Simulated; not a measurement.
Input (RI-MP2/cc-pVTZ):
A basis named .json is the Basis Set Exchange file of that set.

Input:
```yaml
crystal:
  periodic: [false, false, false]
  atoms:
    - {symbol: F, position_ang: [-0.09631179, 2.22161096, 0.44390524]}
    - {symbol: C, position_ang: [0.05654232, 1.00127400, 0.18223807]}
    - {symbol: C, position_ang: [1.16265498, 0.22081775, -0.16497726]}
    - {symbol: F, position_ang: [2.40649592, 0.45705478, -0.34147457]}
    - {symbol: C, position_ang: [0.36165374, -0.92184793, -0.24157884]}
    - {symbol: F, position_ang: [0.59363845, -2.12715598, -0.51447441]}
    - {symbol: C, position_ang: [-0.93228496, -0.17706463, 0.13228845]}
    - {symbol: F, position_ang: [-1.48041633, -0.51891458, 1.28886810]}
    - {symbol: F, position_ang: [-1.85578364, -0.11471465, -0.81547130]}
basis:
  gaussian:
    orbitals: cc-pVTZ
    fitting: {mean_field: def2-universal-jkfit, correlation: cc-pVTZ-RIFIT.json}
total_charge: 1
magnetization: {spin_polarized: false}
correlation: {method: mp2, electrons: outside_noble_gas}
```

Output:

```
Functional definition: HF
integrals: 0.37 GiB planned
685 factors; integrals over basis functions are off by at most 8.9e-1 eV
mean field: 1.21 GiB planned
mean field evaluation 1: about -17640.8430 eV, gradient 5.7e1 eV
mean field evaluation 2: about -17644.2859 eV, gradient 3.9e1 eV
mean field evaluation 4: about -17646.3633 eV, gradient 1.4e0 eV
mean field evaluation 8: about -17646.3699 eV, gradient 1.1e-6 eV
mean field -17646.36989324 eV, -648.4921324373 hartree, gradient 1.1e-6 eV, S^2 0.000000; 0 other end points of the search recorded, 0 dependent functions left out
9 core orbitals not correlated
729 factors; their error is unknown
reference -17646.36989324 eV, -648.4921324373 hartree; 25, 25 occupied and 236, 236 virtual orbitals, 729 factors
second order -49.40771569 eV of doubles, -0.00000000 eV of singles
Total energy: -17695.77760893 eV, -650.3078324992 hartree
```
